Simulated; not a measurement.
CH2Cl (SMILES [CH2-]Cl), charge -1, singlet, geometry from GFN2-xTB (a gas-phase anion, which may not be bound at this level).

The input:
Input:
```yaml
crystal:
  periodic: [false, false, false]
  atoms:
    - {symbol: C, position_ang: [0.00376299, 0.16217920, -1.24958859]}
    - {symbol: Cl, position_ang: [-0.00156201, 0.00018286, 0.61906895]}
    - {symbol: H, position_ang: [0.88406358, -0.49140260, -1.51109367]}
    - {symbol: H, position_ang: [-0.88008742, -0.48478128, -1.51554685]}
basis:
  gaussian:
    orbitals: 6-31G__.json
hamiltonian:
  xc: {name: B2PLYP}
total_charge: -1
```
The basis file holds 6-31G** in the JSON format of the Basis Set Exchange.

What does this run give for the number of basis functions, total energy, MP2 correlation energy (in full, before B2PLYP scales it by 0.27)?


| Item | Result |
|---|---|
| number of basis functions | 44 |
| total energy | -499.2175 Eh |
| MP2 correlation energy, unscaled | -0.3314 Eh |

A gas-phase anion may not be bound at this level; its values then depend on the basis.
